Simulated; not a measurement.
Reaction (ligand exchange at the Si–O bond): `O[SiH2]OC[SiH3]` + NH₃ → `N[SiH2]OC[SiH3]` + H₂O

Program: an electronic-structure code. Geometries: PBE0-D4/def2-TZVP. ΔE: electronic, gas phase. CCSD(T)/CBS adds triple-zeta CCSD(T) − MP2 to the extrapolated MP2 energy (def2 sets, frozen cores). This one scheme is used for every species. Functionals use def2-TZVPP. One conformer a species, not always the lowest.

| level | ΔE (eV) |
| --- | --- |
| PBE-D4 | 0.39 |
| PBE0-D4 | 0.38 |
| r2SCAN | 0.43 |
| PBE0 | 0.39 |
| MP2/def2-TZVPP | 0.40 |
| CCSD/def2-TZVPP | 0.41 |
| CCSD(T)/def2-TZVPP | 0.41 |
| SCS-MP2/def2-QZVPP | 0.41 |

Problem. What does CCSD(T)/CBS give? (Best estimate.)

Solution. The calculation gave: +0.39 eV. The listed levels differ from it by 0.00, -0.01, 0.04, 0.00, 0.01, 0.02, 0.02, 0.02 eV.

Largest T1 diagnostic among the species: 0.012.

In def2-TZVPP, CCSD(T) changes the Hartree–Fock value by −0.06 eV (the triples alone add −0.00 eV) and MP2 changes it by −0.07 eV.

CCSD(T)/CBS has its own doubt, a few kJ/mol and more with outer-core shells, so smaller differences from it don't rank the levels.

Wall-clock times of runs on species here (3 to 14 atoms): PBE-D4/def2-TZVPP single point (4 runs), 0.25 to 3.1 s each; CCSD(T)/def2-TZVPP single point (4 runs), 0.3 s to 8.6 min each. They ran on 2 to 4 threads of various AMD EPYC and Arm Neoverse processors (where recorded). Some hosts were shared with other jobs. The program was a development build.
